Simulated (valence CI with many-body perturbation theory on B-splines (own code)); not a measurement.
**Ts⁴⁶⁺ in brief**

Calculated by valence CI with perturbative core correlation (CI+MBPT): three valence electrons over a frozen Dirac-Fock core [Xe] 4f14, radial functions for each j: 7 s, 7 p, 8 d, 6 f, 4 g, 1 h, with the one-electron correlation potential Σ1 (screened to all orders), the two-electron term Σ2, the three-electron term Σ3, Breit, model QED; selected single and double excitations, second order for the rest, scaled by the run's own slope (own B-spline code, finite nucleus).

No measured spectrum was set against this ion. As an estimate, large intervals hold to a few tenths of a per cent, small ones and those within an open d or f shell to about a per cent. Excitations out of the core, of the other parity, are not computed and may begin above about 146 eV (a cautious bound); beyond it only levels of the ground parity were kept, without lifetimes. The start configuration was taken from a lighter ion of the sequence.

Levels are named by their leading jj configuration (3d3/2^4 stands for four electrons in 3d with j = 3/2), which in mixed levels can hold well under half, so a name can repeat and another be missing.

Rates and lifetimes use the calculated energies. Strong lines usually hold to 10 to 20 %, long lifetimes can be off by a factor of two.

(1) What is the ground level?

(2) What is the ionisation energy?

(3) How well does LS coupling describe the low levels?

Answers

(1) (5d3/2^3) J=3/2, composition 43 % 5d3 2D + 39 % 5d3 4F + 13 % 5d3 2P, g = 0.763.

(2) 1863.5 eV.

(3) Among the lowest 19 levels the leading LS term, summed over configurations, holds 57 % on average. For single configurations the figures are 57 % in LS and 100 % in jj coupling. Terms mix most in the J = 3/2 level at 51.98 eV, where the leading one holds 38 %.

The run behind this took 42 s of wall time on one thread of Intel Xeon at 2.3 GHz. The host was shared, so the time is rough.
